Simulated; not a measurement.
Program: an electronic-structure code.

The input (input.yaml):

```yaml
crystal:
  periodic: [false, false, false]
  atoms:
    - { symbol: C, position_ang: [0.260246, -1.201651, -1.01277] }
    - { symbol: Si, position_ang: [-0.519187, -0.372715, 0.454349] }
    - { symbol: F, position_ang: [-2.097526, -0.151741, 0.213902] }
    - { symbol: C, position_ang: [0.208903, 1.370589, 0.739599] }
    - { symbol: F, position_ang: [1.521539, 1.242787, 1.046398] }
    - { symbol: Cl, position_ang: [0.051779, 2.379233, -0.727517] }
    - { symbol: H, position_ang: [0.101485, -0.615424, -1.918902] }
    - { symbol: H, position_ang: [-0.164368, -2.19627, -1.163505] }
    - { symbol: H, position_ang: [1.336081, -1.30978, -0.857714] }
    - { symbol: H, position_ang: [-0.361082, -1.130157, 1.708298] }
    - { symbol: H, position_ang: [-0.27237, 1.92803, 1.538463] }
magnetization:
  spin_polarized: true
  initial_magnetization: 1
basis:
  gaussian: { orbitals: def2-SVP }
hamiltonian:
  xc: hf
neb:
  order_check: false
  images: 9
  f_tol: 0.05
  max_iterations: 8
  initial_path: idpp
  final_atoms:
    - { symbol: C, position_ang: [0.39387197, -1.36570136, -0.8222991] }
    - { symbol: Si, position_ang: [-0.61922038, -0.26532328, 0.28464826] }
    - { symbol: F, position_ang: [-2.01511758, 0.0684674, -0.44181558] }
    - { symbol: C, position_ang: [0.29534688, 1.38799294, 0.56471351] }
    - { symbol: F, position_ang: [0.65513487, 1.92774167, -0.62123525] }
    - { symbol: Cl, position_ang: [-0.73789223, 2.54571293, 1.44872884] }
    - { symbol: H, position_ang: [0.61855992, -0.8558282, -1.76108637] }
    - { symbol: H, position_ang: [-0.14751179, -2.28542427, -1.05347742] }
    - { symbol: H, position_ang: [1.3388384, -1.64022358, -0.34688519] }
    - { symbol: H, position_ang: [-0.91152657, -0.85102398, 1.60286386] }
    - { symbol: H, position_ang: [1.19501652, 1.27651073, 1.16644544] }
```

Launched with:

```bash
$ dft run input.yaml --threads 2 --pin off --max-ram 3072MiB --backend cpu --events-out ev --progress --plain --runs-dir out
```

Question: Does this input run?

Answer: The program refused the input.

```
Error: a molecule whose nuclei and cores have a total charge of 66 cannot have a net charge of 0 together with 1 unpaired electrons
```

Run time: the run behind this (11 atoms in its input) lasted 0.03 s of wall time on 2 threads of Intel Xeon Platinum 8375C (Ice Lake). The host was shared, so the time is rough. The program was a development build.
